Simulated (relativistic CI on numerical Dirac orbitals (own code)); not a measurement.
# Inner-shell lines of Tl⁵⁹⁺

These numbers are calculated, not measured: Dirac-Coulomb-Breit CI, orbitals from a KLI potential per configuration, model QED, unscaled Slater integrals (own radial code, finite nucleus).

CI space (outside the closed core 1s2 2s2 3s2 3p6): 2p6.3d4, 2p5.3d5, 2p5.3d4.4s. Levels of other configurations are missing.

The table holds the strongest lines. The upper levels have an inner-shell vacancy. Auger decay, open to those above the ionisation limit, is not computed, and radiative decays to configurations outside the model are missing too. Absolute energies can be off by a few tenths of a per cent, so close lines can change order. LS names give the leading component, which can be well under half, for lower levels too. Brackets number the levels in order of energy.

```
 E (eV)                Upper              Lower   A (s⁻¹)  gA (s⁻¹)
10607.2  2p5.3d5 3H°_6 [147]  2p6.3d4 3H_6 [22]  1.80e+15  2.35e+16
10612.3  2p5.3d5 3G°_5 [150]  2p6.3d4 3G_5 [23]  1.72e+15  1.89e+16
10612.4  2p5.3d5 1G°_4 [163]  2p6.3d4 1G_4 [28]  1.96e+15  1.77e+16
10618.6  2p5.3d5 3H°_5 [109]  2p6.3d4 3H_5 [10]  2.54e+15  2.80e+16
10618.7  2p5.3d5 3F°_4 [131]  2p6.3d4 3F_4 [17]  2.60e+15  2.34e+16
10618.8  2p5.3d5 1I°_6 [112]  2p6.3d4 1I_6 [11]  2.36e+15  3.07e+16
10620.2  2p5.3d5 3F°_3 [165]  2p6.3d4 3F_3 [29]  2.39e+15  1.67e+16
10624.6  2p5.3d5 1F°_3 [167]  2p6.3d4 1G_4 [28]  2.72e+15  1.90e+16
10625.4   2p5.3d5 1G°_4 [68]   2p6.3d4 3F_4 [3]  3.28e+15  2.96e+16
10629.2  2p5.3d5 3G°_4 [118]  2p6.3d4 3H_5 [10]  2.68e+15  2.42e+16
10629.7  2p5.3d5 3D°_3 [173]  2p6.3d4 3F_4 [32]  3.39e+15  2.37e+16
10631.6  2p5.3d5 3F°_4 [158]  2p6.3d4 3G_5 [23]  2.94e+15  2.64e+16
10634.2  2p5.3d5 3G°_5 [123]  2p6.3d4 1I_6 [11]  2.06e+15  2.27e+16
10635.9  2p5.3d5 3G°_5 [160]  2p6.3d4 3H_6 [22]  3.51e+15  3.86e+16
10638.9  2p5.3d5 3D°_3 [157]  2p6.3d4 5D_4 [20]  2.49e+15  1.74e+16
12564.3  2p5.3d5 3H°_6 [213]  2p6.3d4 3H_6 [22]  2.27e+15  2.96e+16
12564.6  2p5.3d5 3F°_4 [224]  2p6.3d4 1G_4 [28]  2.03e+15  1.83e+16
12566.2  2p5.3d5 3G°_5 [241]  2p6.3d4 3F_4 [32]  1.93e+15  2.12e+16
12568.9  2p5.3d5 3G°_5 [188]  2p6.3d4 1I_6 [11]  2.32e+15  2.55e+16
12571.6  2p5.3d5 3F°_4 [243]  2p6.3d4 3F_4 [32]  1.93e+15  1.74e+16
```

Time and hardware: the calculation behind this took 2.1 s of wall time on one thread (processor not recorded).
